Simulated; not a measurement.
Start from `[CH3][W](=[NH])(=[NH])[F]` and change one atom or group to get `[NH]=[W](=[NH])([OH])[F]`.

PBE0-D4/def2-TZVP geometries, multiplicity 1. Each molecule was computed in one conformer, which needn't be the lowest.

Elements past krypton have def2 core potentials.

| property | `[CH3][W](=[NH])(=[NH])[F]` |
| --- | --- |
| HOMO energy (B3LYP/def2-TZVPP) / eV | -7.69 |
| LUMO energy (PBE0/def2-TZVPP) / eV | -1.51 |
| HOMO–LUMO gap (PBE/def2-TZVPP) / eV | 4.22 |
| HOMO–LUMO gap (B3LYP/def2-TZVPP) / eV | 5.92 |
| LUMO energy (ωB97M-V/def2-TZVPP) / eV | 0.58 |
| ideal-gas entropy at 298 K and 1 bar (rigid rotor, harmonic PBE0-D4/def2-TZVP) / J/(mol·K) | 357 |

(1) Give the same properties after the change, and the shifts. (Best estimate.)

Answers

(1) The program gave:
```csv
property,`[NH]=[W](=[NH])([OH])[F]`,shift
HOMO energy (B3LYP/def2-TZVPP) / eV,-7.69,0.00
LUMO energy (PBE0/def2-TZVPP) / eV,-1.05,0.46
HOMO–LUMO gap (PBE/def2-TZVPP) / eV,4.68,0.46
HOMO–LUMO gap (B3LYP/def2-TZVPP) / eV,6.38,0.46
LUMO energy (ωB97M-V/def2-TZVPP) / eV,1.06,0.48
"ideal-gas entropy at 298 K and 1 bar (rigid rotor, harmonic PBE0-D4/def2-TZVP) / J/(mol·K)",345,-12
```

The zero-point energy changes by -58.5 kJ/mol with -6 modes.

B3LYP here is the variant with VWN-RPA as its local correlation; programs differ in this.

Positive LUMOs are unbound, so they and the gaps depend on the basis.

Wall times of runs on species here (8 to 10 atoms): PBE0-D4/def2-TZVPP single point (2 runs), 2.5 to 3.5 s each; B97M-V/def2-TZVPP single point (2 runs), 9 to 12 s each; PBE0-D4/def2-TZVP relaxation (2 runs), 29 to 61 s each; PBE0-D4/def2-TZVP vibrational analysis (2 runs), 93 s to 2.7 min each. They ran on 4 threads of Arm Neoverse V1 or Arm Neoverse V2. The hosts were shared with other jobs. The program was a development build.
